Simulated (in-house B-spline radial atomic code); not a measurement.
## Binding energies in the americium ion Am²⁺

NIST's tabulated ground configuration is [Rn] 5f7; each binding energy is the energy of the ion with one electron taken from that subshell, relaxed, less that of the parent. Level of theory: Dirac-Hartree-Fock, average of configuration, Fermi nucleus of rms radius 5.9048 fm; calculated with a B-spline radial code for spherical atoms. Energies include first-order Breit, QED and recoil terms.

```
subshell  X-ray name  binding energy (eV)   -ε (eV)  relaxation (eV)
      1s           K               124988  125921.1            109.0
      2s          L1              23830.8   24013.1             66.0
   2p1/2          L2              22968.3   23157.0             72.0
   2p3/2          L3              18527.5   18657.7             65.3
      3s          M1               6157.7    6221.1             38.3
   3p1/2          M2                 5767    5831.3             40.0
   3d3/2          M4               4116.8    4166.1             40.1
   3d5/2          M5               3912.1    3957.4             38.9
      4s          N1               1645.5    1670.6             18.9
   4p1/2          N2                 1467    1491.9             19.1
   4d3/2          N4                905.7     924.6             17.5
   4d5/2          N5                855.1     872.8             16.9
      5s          O1                390.4     400.3              8.4
   5p1/2          O2                317.7     326.9              8.0
   5p3/2          O3                250.5     257.8              6.9
   5d3/2          O4                141.2     147.3              5.9
   5d5/2          O5                131.1     136.7              5.6
      6s          P1                72.41     74.47             1.76
   6p1/2          P2                49.31     50.98             1.46
   6p3/2          P3                38.16     39.18             0.96
      5f           -                 19.2     21.75             2.65
```

Relaxation = -ε minus the binding energy without Breit, QED and recoil terms.

Emission lines follow as differences of binding energies, with λ = 12398.42 eV·Å / E:

| line | holes | energy (eV) | wavelength (Å) |
| --- | --- | --- | --- |
| K-L3 | 1s → 2p3/2 | 106460.0 | 0.11646 |
| K-L2 | 1s → 2p1/2 | 102019.2 | 0.12153 |
| L3-M5 | 2p3/2 → 3d5/2 | 14615.4 | 0.84831 |
| L2-M4 | 2p1/2 → 3d3/2 | 18851.5 | 0.65769 |
| L3-M1 | 2p3/2 → 3s | 12369.8 | 1.0023 |
| L2-N4 | 2p1/2 → 4d3/2 | 22062.6 | 0.56197 |

Q: What screening constant σ does Moseley's law, E = (3/4)·13.6057 eV·(Z - σ)², need for K-L3?

A: σ = -7.14.

Moseley's non-relativistic formula needs a falling, then negative, screening constant for heavy elements, because relativity binds the 1s electron more strongly than the formula allows.

Q: What does it cost to remove both a 2p1/2 and a 5d5/2 electron?

A: 23121 eV, which is 22.1 eV more than the two single binding energies together.

Q: What does it cost to remove both a 3d5/2 and a 5f electron?

A: 3948 eV, which is 16.65 eV more than the two single binding energies together.

Q: What does it cost to remove both a 2p3/2 and a 5s electron?

A: 18945 eV, which is 27.49 eV more than the two single binding energies together.

Timing: 39 timed runs behind this took 1.7 to 2.5 s of wall time each (median 2 s), on one thread (processor not recorded).
